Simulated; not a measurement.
Reactions of `[NH2][GaH][CH2]S`.

Computed with an electronic-structure code on PBE0-D4/def2-TZVP structures; ΔE is electronic, products minus reactants. CCSD(T)/CBS adds triple-zeta CCSD(T) − MP2 to the extrapolated MP2 energy (def2 sets, frozen cores). This one scheme is used for every species. DFT in def2-TZVPP. Elements past krypton have def2 core potentials. For Ga, Sn outer-core shells are correlated without core-valence functions, which leaves a few kJ/mol of doubt a bond. Scalar relativity is left out up to krypton. One conformer a species, not always the lowest. Close contacts that the SMILES don't draw, and that count in the energies: Ga···S 2.62 Å in `S[CH2][GaH2]`; S···Al 2.54 Å in `[AlH2][O]CS`.

```
                                                           reaction  MP2/CBS(def2) (kcal/mol)  PBE-D4 (kcal/mol)  HF/CBS(def2) (kcal/mol)  B2PLYP (kcal/mol)
   `[NH2][GaH][CH2]S` + `O[SiH2]O` → `[NH2][GaH][O][SiH2]O` + CH₃SH                     -21.3              -20.2                    -27.4              -23.4
                     `[NH2][GaH][CH2]S` + H₂ → `S[CH2][GaH2]` + NH₃                       7.7                4.2                      3.7                5.4
  `[NH2][GaH][CH2]S` + `[OH][AlH2]` → `[AlH2][O]CS` + `[NH2][GaH2]`                      16.8                9.6                     12.3               13.1
                 `[NH2][GaH][CH2]S` + H₂O → `[OH][GaH][CH2]S` + NH₃                      -3.7               -5.4                     -5.4               -5.7
`[NH2][GaH][CH2]S` + `[NH2][SnH3]` → `[NH2][GaH][NH][SnH3]` + CH₃SH                     -16.1              -12.7                    -18.4              -15.4
```

(1) Give the CCSD(T)/CBS values in the same order. (An estimate is asked.)

Largest T1 diagnostic: 0.014, for `[NH2][GaH2]`.

## Answers

(1) The calculation gave: -21.6, 6.2, 14.8, -3.8, -15.7 kcal/mol.

Wall-clock times of runs on species here (2 to 11 atoms): PBE0-D4/def2-TZVPP single point (14 runs), 0.05 to 4.5 s each; PBE-D4/def2-TZVPP single point (14 runs), 0.1 to 3.8 s each; PBE0-D4/def2-TZVP relaxation (14 runs), 0.15 s to 2.7 min each; CCSD(T)/def2-TZVPP single point (14 runs), 0.1 s to 6.1 min each; PBE0-D4/def2-TZVP vibrational analysis (13 runs), 0.15 s to 3.9 min each. They ran on 2 to 4 threads of various AMD EPYC, Arm Neoverse and Intel Xeon processors (where recorded). Some hosts were shared, so the times are rough. The program was a development build.
